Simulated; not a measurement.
System: sum formula MoOCl$_{3}$, charge 0, multiplicity 2. The spin state was set by rule; other spins were not relaxed. 
Coordinates optimised at B3LYP-D3(BJ)/def2-TZVP:
```
Mo
O 1 1.6600
Cl 1 2.2622 2 104.28
Cl 1 2.2628 2 115.33 3 112.15
Cl 1 2.2628 2 115.33 3 -112.15
```
Charge 0, spin multiplicity 2.

Total electronic energies in hartree. Cores are frozen in the correlated levels unless marked. UHF or UKS for open shells. Spin-orbit coupling is left out. Frozen are the shells of the preceding noble gas and the d and f shells that filled before the atom's block. In def2 rows, elements after Kr have scalar-relativistic effective core potentials. STO-3G rows are all-electron and non-relativistic. CBS marks a two-point X^-3 extrapolation of the correlation energy; Hartree-Fock from the larger set. [CCSD(T)-MP2]/basis is that difference in the basis named. The program attaches cautions to a run behind CCSD/STO-3G: large difference.

```
level                                                                 program  energy (Eh)
-------------------------------------------------------------  --------------  -----------
HF/def2-QZVPPD                                                        unnamed  -1521.17197
BLYP/def2-TZVPD                                                       unnamed  -1524.29615
r2SCAN-D3(BJ)/def2-TZVPD                                      unnamed + dftd3  -1524.23919
B3LYP-D3(BJ)/def2-TZVPD                                       unnamed + dftd3  -1524.38950
HSE06-D4/def2-TZVPD                                           unnamed + dftd4  -1523.74147
CAM-B3LYP-D3(BJ)/def2-TZVPD                                   unnamed + dftd3  -1524.27824
CCSD/STO-3G                                                           unnamed  -5374.05037
CCSD/def2-SVP                                                         unnamed  -1521.33021
RI-MP2/CBS(def2-TZVPPD,def2-QZVPPD)+[CCSD(T)-MP2]/def2-TZVPPD         unnamed   -1522.4517
```

Totals of different functionals don't rank their quality; only differences between species are comparable.
